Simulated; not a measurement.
Values are calculated unless marked as measured or tabulated.
Dy VII, configuration [Kr] 4d10 4f8 5s2 5p4 (the NIST ground configuration). Level of theory: Dirac Kohn-Sham, relativistic LDA (MacDonald-Vosko exchange, VWN5 correlation), spin-unpolarised, spherical densities, finite nucleus; open shells fill j = l - 1/2 first; Fermi nuclear charge, rms radius 5.2218 fm (a radial shooting solver on a logarithmic mesh with Libxc functionals).

Spin-orbit splittings of the eigenvalues, e(l+1/2) - e(l-1/2), with zeta = 2 splitting/(2l+1) and mean radii in bohr:

shell  occ.  splitting (eV)  zeta (eV)  <r> j=l-1/2  <r> j=l+1/2
2p        6           790.9      527.3      0.07460      0.08162
3p        6           164.3      109.6       0.2244       0.2377
3d       10           36.08      14.43       0.2099       0.2141
4p        6           37.22      24.82       0.5396       0.5698
4d       10           6.835      2.734       0.5988       0.6092
4f        8           1.044     0.2983       0.7369       0.7445
5p        4           6.329      4.219        1.319        1.387
5d        0          0.8734     0.3494        1.690        1.712

Timing: the calculation behind this took 0.15 s (wall time) on one thread (processor not recorded).
